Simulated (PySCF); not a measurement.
## BrOF, singlet: computed properties

These are results of PySCF, PBE0, basis Br def2-TZVP, O def2-TZVP, F def2-TZVP (no relativity, density fitting), not measurements.

The structure is a minimum.

* Point group: Cs
* Bond lengths: Br–F 1.793 Å, Br–O 1.632 Å
* Bond angles: F–Br–O 107.6°
* Lowest empty level: -3.43 eV
* Rotational symmetry number: 1
* Enthalpy at 298.15 K above 0 K: 11.70 kJ/mol
* Heat capacity Cp at 298.15 K: 46.8 J/(mol K)
* Zero-point energy: 10.7 kJ/mol
* Rotational constants: 0.7021, 0.2473, 0.1829 cm⁻¹
* Principal quadrupole moments (Buckingham, traceless) about the centre of mass: -4.06, 1.39, 2.68 D Å
* Principal polarisabilities: 16.4, 23.3, 34.9 bohr³
* Dipole moment: 2.65 D
* Atomisation energy without zero-point energy: 419 kJ/mol
* Entropy at 298.15 K and 1 bar: 275.3 J/(mol K)
* Highest occupied level: -7.71 eV

Harmonic modes (masses in u: Br 78.918, O 15.995, F 18.998):
```tsv
symmetry	ω (cm⁻¹)	IR (km/mol)	μ (u)
a'	261	8.2	19.46
a'	598	99.9	22.50
a'	934	40.1	18.52
```

Charges (e):
| atom | Mulliken | Löwdin | polar tensor | Mayer order to Br1 |
| --- | --- | --- | --- | --- |
| Br1 | 0.68 | 0.69 | 0.97 | – |
| O2 | -0.40 | -0.43 | -0.43 | 1.69 |
| F3 | -0.27 | -0.26 | -0.54 | 0.81 |

Mulliken populations on Br1: s 7.93, p 15.99, d 10.35, f 0.05.

Counting electrons, bromine keeps 4 of its valence electrons outside its bonds, so the VSEPR class is AX2E2 and the expected shape is bent; with unlike ligands the computed point group is Cs.

Other isomers or separated fragments may lie lower.

The final relaxation and frequency run took of the order of 70 core-seconds on a shared host.
